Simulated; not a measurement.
Ionisation ladder of barium, from Ba XXIII to Ba XLIV. Each ion is in the ground configuration listed by NIST, and IE = E(next ion) - E(this ion). All-electron calculation, non-relativistic Kohn-Sham, PBE, spin-polarised, spherical densities, point nucleus; open shells are filled with parallel spins first (spin-orbit coupling, left out, can overturn this in heavy ions); relativity is left out, which matters for an element this heavy. Program: a radial shooting solver on a logarithmic mesh with Libxc functionals.

species         configuration  E (hartree)  IE, Delta-SCF (eV)  <r> HOMO (bohr)  IE, NIST (eV)       kind  error (eV)
Ba XXIII    [Ar] 3d10 4s2 4p4   -7672.6549              711.09            0.643            717     theory        -5.9
Ba XXIV     [Ar] 3d10 4s2 4p3   -7646.5228              754.46            0.636            752     theory        +2.5
Ba XXV      [Ar] 3d10 4s2 4p2   -7618.7970              789.10            0.631            809     theory       -19.9
Ba XXVI     [Ar] 3d10 4s2 4p1   -7589.7982              823.46            0.625            846     theory       -22.5
Ba XXVII        [Ar] 3d10 4s2   -7559.5367              909.62            0.616            935     theory       -25.4
Ba XXVIII       [Ar] 3d10 4s1   -7526.1089              948.50            0.612          976.6  semi-emp.       -28.1
Ba XXIX             [Ar] 3d10   -7491.2521              1704.0            0.259           1695     theory        +9.0
Ba XXX               [Ar] 3d9   -7428.6299              1788.2            0.256           1776     theory       +12.2
Ba XXXI              [Ar] 3d8   -7362.9157              1873.5            0.253           1864     theory        +9.5
Ba XXXII             [Ar] 3d7   -7294.0671              1959.8            0.250           1958     theory        +1.8
Ba XXXIII            [Ar] 3d6   -7222.0461              2047.0            0.248           2047     theory        0.0
Ba XXXIV             [Ar] 3d5   -7146.8205              2161.3            0.244           2142     theory       +19.3
Ba XXXV              [Ar] 3d4   -7067.3959              2253.3            0.242           2256     theory        -2.7
Ba XXXVI             [Ar] 3d3   -6984.5875              2346.5            0.239           2349     theory        -2.5
Ba XXXVII            [Ar] 3d2   -6898.3557              2440.6            0.237           2452     theory       -11.4
Ba XXXVIII           [Ar] 3d1   -6808.6650              2535.5            0.235           2547     theory       -11.5
Ba XXXIX                 [Ar]   -6715.4867              2798.4            0.267           2814     theory       -15.6
Ba XL            [Ne] 3s2 3p5   -6612.6483              2880.9            0.265           2901     theory       -20.1
Ba XLI           [Ne] 3s2 3p4   -6506.7757              2962.4            0.263           2994     theory       -31.6
Ba XLII          [Ne] 3s2 3p3   -6397.9096              3070.8            0.261           3081     theory       -10.2
Ba XLIII         [Ne] 3s2 3p2   -6285.0609              3155.9            0.260           3266     theory      -110.1
Ba XLIV          [Ne] 3s2 3p1   -6169.0844              3239.8            0.258           3363     theory      -123.2

Reference values: NIST Atomic Spectra Database (exp. = measured, semi-emp. = semi-empirical, theory = theoretical value adopted there). The ionisation energy per charge of the ion left behind rises most, in proportion, at Ba XXIX ([Ar] 3d10), from 33.875 to 58.760 eV. Relativity is left out here, which matters for elements this heavy. Open shells are spherical and high-spin; term and fine-structure splittings are not resolved.

Run times: 23 timed runs behind this took 0.09 to 0.15 s of wall time each (median 0.12 s), on one thread (processor not recorded).
